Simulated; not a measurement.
Values are calculated unless marked as measured or tabulated.
V4+, configuration [Ne] 3p6 3d1 4p2 (not the ground configuration). Level of theory: Dirac Kohn-Sham, PBE, spin-unpolarised, spherical densities, finite nucleus; open shells fill j = l - 1/2 first; Fermi nuclear charge, rms radius 3.6002 fm (a radial shooting solver on a logarithmic mesh with Libxc functionals).

Spin-orbit splittings of the eigenvalues, e(l+1/2) - e(l-1/2), with zeta = 2 splitting/(2l+1) and mean radii in bohr:

| shell | occ. | splitting (eV) | zeta (eV) | <r> j=l-1/2 | <r> j=l+1/2 |
|---|---|---|---|---|---|
| 2p | 6 | 7.118 | 4.745 | 0.2717 | 0.2744 |
| 3p | 6 | 1.017 | 0.6779 | 0.9201 | 0.9261 |
| 3d | 1 | 0.1248 | 0.04991 | 0.9660 | 0.9677 |
| 4p | 2 | 0.1973 | 0.1315 | 2.322 | 2.332 |
| 4d | 0 | 0.02402 | 0.009610 | 2.727 | 2.729 |
| 4f | 0 | 0.001771 | 0.0005060 | 3.088 | 3.088 |
| 5p | 0 | 0.07183 | 0.04789 | 4.416 | 4.432 |

Time and hardware: the calculation behind this took 0.12 s on one thread (processor not recorded).
